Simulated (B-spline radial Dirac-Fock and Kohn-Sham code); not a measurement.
These are calculated numbers from a radial finite-basis atomic code; the model is Dirac-Fock ΔSCF + Breit + QED. Free neutral atoms.

Q: Order these X-ray lines by photon energy, lowest first.
A. Bi Kβ2''
B. Ac Kα2
C. Au Kβ3
D. Ra Kβ1
E. Ho Kα2
F. Yb Kβ3

A: E (46697.1 eV), F (59151.1 eV), C (77565.0 eV), B (87669.7 eV), A (89708.9 eV), D (100117.2 eV).
